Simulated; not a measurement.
The numbers below are computed, except where a source is named.
Species: the antimony ion Sb4+. Configuration: [Kr] 4d10 5s1 (the NIST ground configuration).

Code: a radial shooting solver on a logarithmic mesh with Libxc functionals. Model: Dirac Kohn-Sham, PBE, spin-unpolarised, spherical densities, finite nucleus; Fermi nuclear charge, rms radius 4.6802 fm.

Energy parts (eV):
total: -176326.913
kinetic: 186059.101
electron-nucleus: -426140.959
Hartree: 68365.345
exchange-correlation: -4610.401

Orbitals (lengths in bohr, moments of r in powers of bohr; r(90%) holds 90 % of the orbital's charge):
| orbital | occ. | eigenvalue (eV) | <r^4> | <r^2> | r(90%) |
|---|---|---|---|---|---|
| 1s1/2 | 2 | -30326.81 | 3.125e-06 | 0.001094 | 0.0511 |
| 2s1/2 | 2 | -4650.136 | 0.0005387 | 0.01767 | 0.189 |
| 2p1/2 | 2 | -4353.306 | 0.0003461 | 0.01311 | 0.169 |
| 2p3/2 | 4 | -4101.476 | 0.0004096 | 0.01441 | 0.177 |
| 3s1/2 | 2 | -946.4076 | 0.02377 | 0.1248 | 0.486 |
| 3p1/2 | 2 | -825.0482 | 0.02293 | 0.1196 | 0.483 |
| 3p3/2 | 4 | -778.5745 | 0.02614 | 0.1280 | 0.499 |
| 3d3/2 | 4 | -564.2644 | 0.02197 | 0.1092 | 0.478 |
| 3d5/2 | 6 | -554.6060 | 0.02290 | 0.1116 | 0.483 |
| 4s1/2 | 2 | -191.5257 | 0.7377 | 0.7059 | 1.14 |
| 4p1/2 | 2 | -150.4443 | 0.9507 | 0.7875 | 1.22 |
| 4p3/2 | 4 | -141.8282 | 1.089 | 0.8425 | 1.26 |
| 4d3/2 | 4 | -76.6206 | 2.404 | 1.182 | 1.54 |
| 4d5/2 | 6 | -75.3462 | 2.518 | 1.210 | 1.56 |
| 5s1/2 | 1 | -49.7702 | 26.09 | 4.257 | 2.79 |

The highest occupied level is 5s1/2 at -49.770 eV. For comparison, the ionisation energy in NIST's Atomic Spectra Database is 55.0 eV (semi-empirical). In exact Kohn-Sham theory the highest level is minus the ionisation energy, but local and semilocal functionals leave it too shallow, through self-interaction and a potential that decays too fast; potentials with the right tail come closer. Summed over all electrons, <r^2> = 24.83 bohr^2, which gives a Langevin (diamagnetic) susceptibility term of -19.7 x 10^-6 cm^3/mol. The density falls to 0.001 e/bohr^3 at r = 3.13 bohr.

Beside tabulated values, note that spin-unpolarised runs miss the spin-polarisation part of the exchange energy of open shells.

Timing: the calculation behind this took 0.15 s of wall time on one thread (processor not recorded).
